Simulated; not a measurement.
Values are calculated unless marked as measured or tabulated.
Species: Db III. Configuration: [Rn] 5f14 6d2 7s1. Level of theory: scalar-relativistic Kohn-Sham, PBE, spin-polarised, spherical densities, finite nucleus; open shells are filled with parallel spins first (spin-orbit coupling, left out, can overturn this in heavy ions); Fermi nuclear charge, rms radius 5.96 fm (estimated from 0.836 A^(1/3) + 0.57 fm) (a radial shooting solver on a logarithmic mesh with Libxc functionals).

Radial electron density D(r) = 4 pi r^2 rho(r):

r (bohr)  D(r) (e/bohr)   spin D(r)
0.001665          77.22     0.00252
0.001939          88.59     0.00282
0.002257          100.6     0.00309
0.002648          113.6     0.00334
0.003083          125.8     0.00349
0.003618          137.7     0.00353
0.004212          147.5     0.00342
0.004943          155.1     0.00309
0.005754          159.2     0.00255
0.006753          159.6     0.00177
0.007861          156.4    0.000863
0.009152          150.5  -0.0000788
0.01074           143.2   -0.000903
0.0125            137.9    -0.00127
0.01467           137.2   -0.000893
0.01708           143.7    0.000412
0.02004           158.8     0.00288
0.02334           178.9     0.00614
0.02738           200.2      0.0102
0.03188           213.3      0.0146
0.03711           213.8      0.0197
0.04355           200.5      0.0268
0.0507            182.3      0.0363
0.0595            170.6      0.0483
0.06927           176.0      0.0568
0.08129           195.7      0.0540
0.09463           211.3      0.0342
0.111             205.5     0.00183
0.1293            178.1     -0.0177
0.1505            149.1    -0.00338
0.1766            140.6      0.0454
0.2056            153.3      0.0847
0.2413            161.6      0.0754
0.2809            143.3      0.0309
0.3296            103.8      0.0149
0.3837            72.39      0.0680
0.4503            60.75       0.148
0.5243            61.62       0.165
0.6103            59.67       0.105
0.7162            49.95      0.0290
0.8338            38.20      0.0318
0.9785            27.88       0.168
1.139             20.52       0.434
1.337             14.26       0.825
1.556             9.364        1.21
1.826             5.565        1.49
2.126             3.279        1.52
2.475             1.938        1.32
2.904             1.094       0.932
3.381            0.5796       0.546
3.968            0.2500       0.245
4.619           0.09015      0.0897
5.421           0.02286      0.0228
6.311          0.004387     0.00439
7.405         0.0005064    0.000506

D(r) has 5 maxima, at r = 0.00633, 0.0345, 0.0993, 0.236, 0.546 bohr, and minima at 0.0138, 0.0614, 0.171, 0.465 bohr, inside which lie 1.79, 10.66, 30.32, 63.03 electrons.

The calculation behind this took 0.37 s of wall time on one thread (processor not recorded).
